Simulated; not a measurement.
Reactions of C3H7BO2, SMILES `CB(C)OC=O`.

Calculated with an electronic-structure code (gas phase, PBE0-D4/def2-TZVP geometries, no zero-point term in ΔE). CCSD(T)/CBS adds triple-zeta CCSD(T) − MP2 to the extrapolated MP2 energy (def2 sets, frozen cores). This one scheme is used for every species, atoms too. Functionals use def2-TZVPP. No spin–orbit coupling; open shells (•) take unrestricted orbitals. Spin–orbit coupling would lower the free atoms: a little for B, C, O. Each species was taken in one conformer, which may not be the lowest.

```json
{"reaction": "`CB(C)OC=O` + H–F → `CB(C)F` + `O=CO`", "CCSD(T)/CBS(def2) (kJ/mol)": "?"}
{"reaction": "`CB(C)OC=O` → `CBOC=O` + `[CH2]` (triplet)", "CCSD(T)/CBS(def2) (kJ/mol)": "484"}
{"reaction": "`CB(C)OC=O` → B• + 3 C• + 7 H• + 2 O•", "CCSD(T)/CBS(def2) (kJ/mol)": "5470"}
{"reaction": "`CB(C)OC=O` + `[SiH3][SiH2]S` → `CB(C)S` + `O=CO[SiH2][SiH3]`", "CCSD(T)/CBS(def2) (kJ/mol)": "-5"}
{"reaction": "`CB(C)OC=O` + `OC(F)[SiH3]` → `O=COC(F)[SiH3]` + `CB(C)O`", "CCSD(T)/CBS(def2) (kJ/mol)": "?"}
{"reaction": "`CB(C)OC=O` + H₂S → `CB(C)S` + `O=CO`", "CCSD(T)/CBS(def2) (kJ/mol)": "18"}
{"reaction": "`CB(C)OC=O` + `CNBF` → `CN(C)BF` + `CBOC=O`", "CCSD(T)/CBS(def2) (kJ/mol)": "?"}
{"reaction": "`CB(C)OC=O` → `CCBC(=O)O`", "CCSD(T)/CBS(def2) (kJ/mol)": "159"}
{"reaction": "`CB(C)OC=O` + `CF` → `CCF` + `CBOC=O`", "CCSD(T)/CBS(def2) (kJ/mol)": "33"}
{"reaction": "`CB(C)OC=O` + `F[SiH2][SiH2]F` → `CB(C)[SiH2]F` + `O=CO[SiH2]F`", "CCSD(T)/CBS(def2) (kJ/mol)": "17"}
```

Question: Fill in the missing values. (Estimate.)

Answer: the program gave: `CB(C)OC=O` + H–F → `CB(C)F` + `O=CO`: -39.4 kJ/mol; `CB(C)OC=O` + `OC(F)[SiH3]` → `O=COC(F)[SiH3]` + `CB(C)O`: -24.8 kJ/mol; `CB(C)OC=O` + `CNBF` → `CN(C)BF` + `CBOC=O`: +69.6 kJ/mol.

Largest T1 diagnostic: 0.016, for `O=CO`.

Wall-clock times of runs on species here (2 to 13 atoms): PBE0-D4/def2-TZVPP single point (21 runs), 0.15 to 3.9 s each on 2 to 4 threads; PBE0-D4/def2-TZVP relaxation (21 runs), 0.6 to 60 s each on 2 to 4 threads; CCSD(T)/def2-TZVPP single point (21 runs), 0.25 s to 6 min each on 2 to 4 threads, plus one NVIDIA H100 GPU for 2 of the runs; PBE0-D4/def2-TZVP vibrational analysis (18 runs), 1.2 s to 3.7 min each on 2 to 4 threads. They ran on various AMD EPYC, Arm Neoverse and Intel Xeon processors (where recorded). Some hosts and some GPUs were shared, and the program was a development build.
